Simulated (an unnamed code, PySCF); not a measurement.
Species: CH₇N₂Si (charge 0, doublet). It need not be the lowest isomer of its formula. SMILES: N[Si](N)C
Coordinates optimised at B3LYP-D3(BJ)/def2-TZVP (unnamed code):
```xyz
11

Si     0.3851    -0.1565    -0.0847
C     -0.6862    -0.0500    -1.6362
N     -0.5498    -1.0614     1.0606
N      0.7005     1.3556     0.6773
H     -1.6500     0.4059    -1.3891
H     -0.8636    -1.0384    -2.0655
H     -0.2004     0.5641    -2.3954
H     -1.1391    -1.8153     0.7407
H     -0.1669    -1.2691     1.9706
H      0.1495     1.6992     1.4491
H      1.5414     1.8849     0.5262
```
Charge 0, spin multiplicity 2.

Quantity: atomisation energy (electronic, to ground-state atoms), in eV. Cores are frozen in the correlated levels unless marked. UHF or UKS for open shells. No spin-orbit coupling. Non-relativistic. The coupled-cluster limit lacks core correlation, which all-electron functionals hold. CBS marks a two-point X^-3 extrapolation of the correlation energy; Hartree-Fock from the larger set. [CCSD(T)-MP2]/basis is that difference in the basis named.

```csv
level,program,atomisation energy (eV),minus last row
HF-D4/def2-TZVPD,PySCF + dftd4,28.99,-11.08
r2SCAN-D3(BJ)/def2-TZVPD,unnamed code + dftd3,40.00,-0.07
PBE0/def2-QZVPP,unnamed code,39.99,-0.08
LC-wPBE-D4/def2-TZVPD,unnamed code + dftd4,40.15,0.08
LC-wPBE/def2-TZVPD,unnamed code,39.92,-0.15
B2PLYP/def2-TZVPD,unnamed code,39.54,-0.53
MP2/cc-pV(D+d)Z,unnamed code,36.21,-3.86
CCSD/cc-pV(D+d)Z,unnamed code,35.50,-4.57
CCSD(T)/cc-pV(T+d)Z,unnamed code,38.74,-1.33
"RI-MP2/CBS(cc-pV(T+d)Z,cc-pV(Q+d)Z)+[CCSD(T)-MP2]/cc-pV(T+d)Z",unnamed code,40.07,0.00
```
